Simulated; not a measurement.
Reading a saddle point

A first-order saddle point of CH10OSi2, closed shell, PBE0-D4/def2-TZVP, with one imaginary mode of 1149i cm⁻¹:

Si1  (-0.367, -0.858, 0.577)
H2  (1.119, -0.251, 1.402)
H3  (-1.250, -1.312, -0.563)
H4  (-0.436, -1.996, 1.529)
Si5  (-1.318, 1.136, 1.329)
H6  (1.515, -0.390, 0.308)
O7  (1.062, -0.843, -0.596)
C8  (1.047, -0.193, -1.868)
H9  (-0.692, 2.252, 0.560)
H10  (-2.792, 1.224, 1.124)
H11  (-1.010, 1.344, 2.769)
H12  (0.163, -0.525, -2.410)
H13  (1.944, -0.481, -2.415)
H14  (1.015, 0.892, -1.744)
(Å)

Computed with an electronic-structure code (basis: def2-TZVPP and def2-QZVPP); correlated methods freeze the cores. Extrapolation: Hartree–Fock as exp(−7.88 √X), correlation as X^−2.97.

Question: Which contacts change along the imaginary mode, and what lies on either side? (A judgement: the text doesn't fix the answer.)

Answer: The calculation gives: The step is Si₂H₆ ([SiH3][SiH3]) + CH₄O ([CH3][OH]) → CH₈OSi₂ ([CH3][O][SiH2][SiH3]) + H₂, with the molecules in contact on both sides. Shortening one way: Si1–O7, H2–H6; lengthening the same way: Si1–H2, H6–O7.
```
  pair  one side (Å)  saddle (Å)  other side (Å)
Si1–O7          3.13        1.85            1.65
 H2–H6          3.31        1.17            0.75
Si1–H2          1.48        1.80            4.21
 H6–O7          0.96        1.11            2.64
```

Question: Which side is lower, and how far does the saddle lie above each? (To be estimated.)

Answer: Computed: The side with Si1–O7, H2–H6 short is lower by 12.26 kcal/mol; the saddle lies 50.12 kcal/mol above it and 37.86 kcal/mol above the other (CCSD(T) at an estimated basis limit (MP2 extrapolated from triple and quadruple zeta, plus CCSD(T) − MP2 in triple zeta); electronic energies).

No T1 diagnostic of these runs exceeds 0.014.

Labels in which every atom is bracketed show which atoms are joined, not bond orders.

For scale, one of the runs: CCSD(T)/def2-TZVPP, 286 basis functions, launched by `dft run in.yaml --threads 8 --pin off --events-out ev --progress --plain --max-ram 19148MiB`. The run took 120 s on 8 CPU threads of an Arm Neoverse V1 (shared host), with 8.3 GiB of host memory at its peak.
